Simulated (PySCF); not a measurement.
Geometry:
```json
{"atom": "Ga1", "x (Å)": "1.202", "y (Å)": "0.332", "z (Å)": "0.636"}
{"atom": "C2", "x (Å)": "1.158", "y (Å)": "0.318", "z (Å)": "2.600"}
{"atom": "H3", "x (Å)": "0.125", "y (Å)": "0.406", "z (Å)": "2.965"}
{"atom": "H4", "x (Å)": "1.744", "y (Å)": "1.156", "z (Å)": "3.007"}
{"atom": "H5", "x (Å)": "1.588", "y (Å)": "-0.618", "z (Å)": "2.990"}
{"atom": "C6", "x (Å)": "2.723", "y (Å)": "0.265", "z (Å)": "-0.606"}
{"atom": "H7", "x (Å)": "2.371", "y (Å)": "0.255", "z (Å)": "-1.647"}
{"atom": "H8", "x (Å)": "3.327", "y (Å)": "-0.640", "z (Å)": "-0.434"}
{"atom": "H9", "x (Å)": "3.378", "y (Å)": "1.140", "z (Å)": "-0.468"}
{"atom": "S10", "x (Å)": "-0.499", "y (Å)": "1.805", "z (Å)": "-0.238"}
{"atom": "C11", "x (Å)": "-1.254", "y (Å)": "0.330", "z (Å)": "-0.619"}
{"atom": "O12", "x (Å)": "-2.408", "y (Å)": "0.407", "z (Å)": "-1.240"}
{"atom": "C13", "x (Å)": "-3.100", "y (Å)": "-0.780", "z (Å)": "-1.597"}
{"atom": "S14", "x (Å)": "-0.537", "y (Å)": "-1.161", "z (Å)": "-0.212"}
{"atom": "H15", "x (Å)": "-4.017", "y (Å)": "-0.452", "z (Å)": "-2.100"}
{"atom": "H16", "x (Å)": "-2.487", "y (Å)": "-1.393", "z (Å)": "-2.275"}
{"atom": "H17", "x (Å)": "-3.343", "y (Å)": "-1.369", "z (Å)": "-0.701"}
```

Geometry: PBE0-D3(BJ)/def2-SVP; GIAO absolute shieldings from PySCF 2.14, gas phase, non-relativistic, averaged over equivalent atoms.

At PBE/pcSseg-1 (pcSseg-2 on Ga) (241 basis functions, 100 s wall time on 1 thread of an Arm Neoverse N1, shared host):
```tsv
atoms	σ (ppm)
Ga1	1369.0
C11	-43.0
C13	119.5
C2/C6	181.8
H15/H16/H17	27.20
H3/H4/H5/H7/H8/H9	30.95
S10/S14	238.7
O12	64.3
```

Q: Predict the values at PBE0/pcSseg-1 (pcSseg-2 on Ga) on the same geometry.

A: 
```
            atoms  σ at PBE0/pcSseg-1 (pcSseg-2 on Ga)  change
              Ga1                               1430.7   +61.7
              C11                                -54.2   -11.2
              C13                                124.7    +5.2
            C2/C6                                187.8    +6.0
      H15/H16/H17                                27.30   +0.10
H3/H4/H5/H7/H8/H9                                31.09   +0.14
          S10/S14                                260.9   +22.2
              O12                                 71.0    +6.7
```

The largest change is at Ga1 (Ga bonded to 2 C, 2 S). Cost: 241 basis functions, 120 s wall time on 1 thread of an Arm Neoverse N1, shared host. The order of the carbon signals is the same at both levels.

Relativistic effects, spin–orbit coupling among them, are left out; they matter for Ga and for the light atoms bonded to it.
